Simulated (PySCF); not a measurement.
## How methods differ on the ionisation energy of Db⁹⁴⁺

Db⁹⁴⁺ [Ne] 3s1 [3s1/2^1, M_J = 1/2] → Db⁹⁵⁺ [Ne], as a difference of total energies. Computed with PySCF 2.14 in an even-tempered Gaussian basis (17 s from 45 bohr⁻², ratio 2.4; 15 p from 59 bohr⁻², ratio 2.4; 4 d from 190 bohr⁻², ratio 2.6; 4 f from 280 bohr⁻², ratio 2.6), with the two-component X2C-1e Hamiltonian. Correlated levels: 1s2 frozen; the 50 highest virtual spinors dropped. "Screened" scales the spin-orbit matrix elements by Boettger's factors to mimic the two-electron term; Breit and QED terms are absent.

```json
{"method": "GHF (spin-free)", "ionisation energy (eV)": "17128.3"}
{"method": "GMP2 (spin-free)", "ionisation energy (eV)": "17129.3"}
{"method": "GHF (screened spin-orbit)", "ionisation energy (eV)": "17121.4"}
{"method": "GMP2 (screened spin-orbit)", "ionisation energy (eV)": "17122.4"}
```

Breit and QED terms and the two-electron picture change are absent.

For comparison: 17100 ± 400 eV (theoretical estimate listed by NIST; NIST Atomic Spectra Database, ionization energies).
